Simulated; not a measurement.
The numbers below are computed, except where a source is named.
Ionisation of Rn, [Rn], to Rn+, [Hg] 6p5, under several functionals. Dirac Kohn-Sham, spin-unpolarised, spherical densities, point nucleus; open shells are shared between the two j in proportion to 2j + 1; a radial shooting solver on a logarithmic mesh with Libxc functionals.

[
 {"functional": "exchange-only PBE", "E(Rn) (hartree)": "-23616.0615", "Exc (hartree)": "-419.0679", "IE (eV)": "11.045", "-e(HOMO) (eV)": "5.904", "<r> HOMO (bohr)": "2.645", "IE error (eV)": "+0.297"},
 {"functional": "BP86", "E(Rn) (hartree)": "-23623.8821", "Exc (hartree)": "-426.9735", "IE (eV)": "12.130", "-e(HOMO) (eV)": "6.904", "<r> HOMO (bohr)": "2.593", "IE error (eV)": "+1.382"},
 {"functional": "exchange-only B88", "E(Rn) (hartree)": "-23617.8279", "Exc (hartree)": "-420.8582", "IE (eV)": "11.046", "-e(HOMO) (eV)": "5.889", "<r> HOMO (bohr)": "2.633", "IE error (eV)": "+0.297"},
 {"functional": "exchange-only LDA", "E(Rn) (hartree)": "-23599.9487", "Exc (hartree)": "-402.8214", "IE (eV)": "10.987", "-e(HOMO) (eV)": "5.814", "<r> HOMO (bohr)": "2.632", "IE error (eV)": "+0.239"},
 {"functional": "PBE", "E(Rn) (hartree)": "-23621.3445", "Exc (hartree)": "-424.4129", "IE (eV)": "12.007", "-e(HOMO) (eV)": "6.788", "<r> HOMO (bohr)": "2.596", "IE error (eV)": "+1.259"}
]

NIST Atomic Spectra Database: 10.749 eV (measured). Closest: exchange-only LDA. The Delta-SCF values span 1.14 eV, the total energies 23.93 hartree. The highest occupied level is 6p3/2. Spin polarisation and multiplet splitting are left out, so open shells lie too high by an amount that depends on their filling. Sharing an open shell by 2j + 1 raises it above the true ground level by a part of the spin-orbit splitting, which enters the differences from NIST.

Beside tabulated values, note that spin-unpolarised runs miss the spin-polarisation part of the exchange energy of open shells.

Time and hardware: 10 timed runs behind this needed 0.15 to 0.16 s of wall time each (median 0.16 s), on one thread (processor not recorded).
